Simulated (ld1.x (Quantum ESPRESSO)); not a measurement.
berkelium (Bk): RRKJ pseudisation with LDA (PZ), scalar-relativistic reference atom.

berkelium (Bk), norm-conserving RRKJ (Kleinman–Bylander form), made with ld1.x (Quantum ESPRESSO) 7.5 (LDA (PZ), scalar-relativistic). Core [Xe] 4f14 5d10 6s2, reference 5f9 6p6 6d0 7s1.5 7p0.5. Waves: 7s (bound): rc 3.10 bohr; 6p (bound): rc 2.15 bohr; 5f (bound): rc 1.35 bohr; 6d (bound, empty): rc 0.70 bohr. Local part: the d channel. Core correction: none. rho0 = 0.01.

Occupied shells without a wave of their own: 7p. They enter only through the test configuration that unscreens the potential.

All-electron outer shells of the reference configuration (LDA (PZ), scalar-relativistic, ld1.x):

```csv
shell,level (eV),outermost node (bohr),outermost maximum (bohr)
5d,-122.31,0.39,0.71
6s,-55.64,0.70,1.21
6p,-24.84,0.80,1.47
7s,-4.72,1.59,3.24
5f,-4.64,0.39,0.89
6d,-1.74,0.96,2.37
7p,-1.40,2.07,4.95
```

(1) Does the generator finish with these settings?

## Answers

(1) No. ld1.x (Quantum ESPRESSO) 7.5 stopped with "compute_chi: n is too large": the Bessel-function wave could not be built (negative determinant in compute_phi), and the routine for χ then failed on it. The 6d radius of 0.70 bohr lies inside the outermost node of the all-electron wave at 0.96 bohr.

Time and hardware: the calculation behind this lasted 0.13 s of wall time on one thread (processor not recorded).
